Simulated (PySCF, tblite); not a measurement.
Isomers of C4H10N2OSi2. Calculated harmonic vibrations of the isolated species, GFN2-xTB (tblite), most abundant isotopes, no scaling. This tight-binding method is rough: wavenumbers can miss measured ones by several per cent, in bad cases by 10 to 20. Modes of hydrogen on silicon can be 10 to 20 % off. One conformer each.

Electronic energies: PBE0-D3(BJ)/def2-SVP at its own geometries (PySCF, gas phase).

| SMILES | electronic energy, lowest = 0 (kcal/mol) |
| --- | --- |
| Cc1cc(N([SiH3])[SiH3])on1 | 88.2 |
| Cc1cncn1[SiH2]O[SiH3] | 21.0 |
| N[Si@H](O[SiH3])n1cccc1 | 0.0 |
| C#C[Si]1(OCC)N[SiH2]N1 | 38.5 |
| CO[Si@@H]1C[C@H](C#N)[SiH2]N1 | 32.8 |
| N#CCO[Si@H]1CC[SiH2]N1 | 36.4 |
| CO[Si@@H]1C[C@@H](C#N)[SiH2]N1 | 31.7 |

Question: How do GFN2-xTB zero-point energies change the relative energies?

Answer: 
```tsv
SMILES	ZPE (kcal/mol)	of it from modes above 1550 cm⁻¹	electronic (kcal/mol)	with ZPE, lowest = 0 (kcal/mol)	lowest mode (cm⁻¹)	rings
N[Si@H](O[SiH3])n1cccc1	83.8	43.3	0.0	0.0	28	1
Cc1cncn1[SiH2]O[SiH3]	82.8	40.6	21.0	20.0	21	1
CO[Si@@H]1C[C@@H](C#N)[SiH2]N1	85.2	43.6	31.7	33.1	40	1
CO[Si@@H]1C[C@H](C#N)[SiH2]N1	85.2	43.5	32.8	34.2	49	1
N#CCO[Si@H]1CC[SiH2]N1	85.2	43.2	36.4	37.7	16	1
C#C[Si]1(OCC)N[SiH2]N1	85.5	46.0	38.5	40.3	36	1
Cc1cc(N([SiH3])[SiH3])on1	80.9	39.5	88.2	85.3	51	1
```

The zero-point energies span 4.6 kcal/mol, from `Cc1cc(N([SiH3])[SiH3])on1` to `C#C[Si]1(OCC)N[SiH2]N1`. The order is unchanged.

Question: And how do the electronic energies of GFN2-xTB itself compare?

Answer: `N[Si@H](O[SiH3])n1cccc1` 5.0; `Cc1cncn1[SiH2]O[SiH3]` 0.0; `CO[Si@@H]1C[C@@H](C#N)[SiH2]N1` 68.3; `CO[Si@@H]1C[C@H](C#N)[SiH2]N1` 67.5; `N#CCO[Si@H]1CC[SiH2]N1` 76.1; `C#C[Si]1(OCC)N[SiH2]N1` 80.6; `Cc1cc(N([SiH3])[SiH3])on1` 74.5 kcal/mol, lowest = 0. Against the energies above, taken from the same isomer `N[Si@H](O[SiH3])n1cccc1`, the largest difference is 37.1 kcal/mol. The two levels were optimised apart and needn't hold the same conformer.

Question: What do entropy and thermal enthalpy add at 298.15 K and 1 bar (rigid rotor, harmonic oscillator, one conformer each)?

Answer: 
| SMILES | point group | symmetry number | S (cal/(mol K)) | H − H(0) (kcal/mol) | ZPE + H − H(0) − TS (kcal/mol) |
| --- | --- | --- | --- | --- | --- |
| N[Si@H](O[SiH3])n1cccc1 | C1 | 1 | 111.5 | 8.16 | 58.7 |
| CO[Si@@H]1C[C@@H](C#N)[SiH2]N1 | C1 | 1 | 108.9 | 8.14 | 60.9 |
| CO[Si@@H]1C[C@H](C#N)[SiH2]N1 | C1 | 1 | 108.4 | 8.13 | 61.0 |
| C#C[Si]1(OCC)N[SiH2]N1 | C1 | 1 | 113.2 | 8.75 | 60.5 |
| Cc1cc(N([SiH3])[SiH3])on1 | Cs | 1 | 105.5 | 7.86 | 57.3 |

Not tabulated: `Cc1cncn1[SiH2]O[SiH3]` (lowest mode only 21 cm⁻¹); `N#CCO[Si@H]1CC[SiH2]N1` (lowest mode only 16 cm⁻¹).

Wall-clock times with 19 atoms in the input: PBE0-D3(BJ)/def2-SVP geometry optimisation in PySCF (7 runs), 2 to 11 min each. They ran on one thread of various Arm Neoverse processors. The hosts were shared, so the times are rough.
